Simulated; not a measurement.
Question: Name a neutral molecule of C, Ge, O, Si and H with zero-point energy (PBE0-D4/def2-TZVP) between 165 and 181 kJ/mol and LUMO energy (ωB97M-V/def2-TZVPP) between 0.95 and 1.25 eV (PBE0-D4/def2-TZVP geometry).

Answer: `C1[O][GeH2][SiH2]1` (167.0 kJ/mol, 1.21 eV); `[CH2]1[SiH2][O][GeH2]1` (167.9 kJ/mol, 1.22 eV). Other molecules can fit too; these were computed, each in one conformer that needn't be the lowest.

Wall-clock times of runs on species here: PBE0-D4/def2-TZVP vibrational analysis (2 runs), 73 s to 2.3 min each. They ran on 4 threads of Arm Neoverse V2 or Intel Xeon 6975P-C. Shared hosts; development build.
